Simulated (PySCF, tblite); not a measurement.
Isomers of C6H16OSSi, one GFN2-xTB conformer each. Single-point energies are computed at PBE0/pcSseg-1 (PySCF, gas phase, no added dispersion term), electronic only.

**Question.** Rank them by PBE0/pcSseg-1 energy, lowest first (kcal/mol).
A. `[CH3:1][C@@H:2]([CH2:3][CH2:4][CH2:5][SiH3:6])[S@@:7]([CH3:8])=[O:9]` with C1–C2–C3–C4 55°, C2–C3–C4–C5 174°, C3–C4–C5–Si6 179°, C1–C2–S7–C8 76°
B. `[CH3:1][CH2:2][SiH2:3][C@@H:4]([CH3:5])[CH2:6][S@@:7]([CH3:8])=[O:9]` with C1–C2–Si3–C4 57°, C2–Si3–C4–C5 55°, Si3–C4–C6–S7 171°, C4–C6–S7–C8 -166°
C. `[CH3:1][S:2][CH2:3][C@@H:4]([SiH3:5])[C@@H:6]([CH3:7])[CH2:8][OH:9]` with C1–S2–C3–C4 -69°, S2–C3–C4–Si5 174°, C3–C4–C6–C7 158°, C4–C6–C8–O9 -59°, C6–C8–O9–H 169°
D. `[CH3:1][C@@H:2]([CH2:3][CH2:4][CH2:5][SiH3:6])[S@:7]([CH3:8])=[O:9]` with C1–C2–C3–C4 -174°, C2–C3–C4–C5 180°, C3–C4–C5–Si6 -178°, C1–C2–S7–C8 71°

**Answer.** C (0.0), B (17.0), D (21.9), A (22.6).

As drawn, the lowest has an O–H bond, which the highest lacks; the highest has an S=O bond, which the lowest lacks. Neighbours under 2.5 kcal/mol apart (C[C@@H](CCC[SiH3])[S@](C)=O and C[C@@H](CCC[SiH3])[S@@](C)=O) can change places with a better method, another conformer or zero-point energy. C[C@@H](CCC[SiH3])[S@](C)=O and C[C@@H](CCC[SiH3])[S@@](C)=O are stereoisomers, 0.7 kcal/mol apart in the conformers taken. GFN2-xTB itself gives, in the same order: 0.0, 14.2, 6.5, 6.9. Both levels put the same isomer lowest; measured from each level's own lowest isomer, the values differ by up to 15.7 kcal/mol (C[C@@H](CCC[SiH3])[S@@](C)=O: 6.9 against 22.6).

**Question.** Which frontier levels, dipoles and rotational constants go with these structures?

**Answer.** 
| SMILES | HOMO (eV, PBE0/pcSseg-1) | LUMO (eV) | dipole (D) | A, B, C (MHz) |
| --- | --- | --- | --- | --- |
| CSC[C@@H]([SiH3])[C@@H](C)CO | -6.29 | 0.80 | 1.39 | 1669, 692.5, 618.8 |
| CC[SiH2][C@@H](C)C[S@@](C)=O | -6.48 | 0.75 | 3.02 | 2381, 489.1, 466.1 |
| C[C@@H](CCC[SiH3])[S@](C)=O | -6.56 | 0.72 | 3.34 | 2197, 447.5, 416.7 |
| C[C@@H](CCC[SiH3])[S@@](C)=O | -6.51 | 0.84 | 3.73 | 2192, 478.6, 439.8 |

**Question.** What happens when harmonic zero-point energies from GFN2-xTB frequencies are added?

**Answer.** 
```json
{"SMILES": "CSC[C@@H]([SiH3])[C@@H](C)CO", "ZPE (kcal/mol)": "128.9", "electronic (kcal/mol)": "0.0", "with ZPE (kcal/mol)": "0.0"}
{"SMILES": "CC[SiH2][C@@H](C)C[S@@](C)=O", "ZPE (kcal/mol)": "129.1", "electronic (kcal/mol)": "17.0", "with ZPE (kcal/mol)": "17.2"}
{"SMILES": "C[C@@H](CCC[SiH3])[S@](C)=O", "ZPE (kcal/mol)": "127.9", "electronic (kcal/mol)": "21.9", "with ZPE (kcal/mol)": "20.9"}
{"SMILES": "C[C@@H](CCC[SiH3])[S@@](C)=O", "ZPE (kcal/mol)": "128.0", "electronic (kcal/mol)": "22.6", "with ZPE (kcal/mol)": "21.7"}
```

The zero-point energies span 1.2 kcal/mol. The order is unchanged.

Wall-clock times with 25 atoms in the input: PBE0/pcSseg-1 NMR shielding in PySCF (4 runs), 59 to 65 s each. They ran on one thread of Arm Neoverse V1. The hosts were shared with other jobs, which can slow a run.
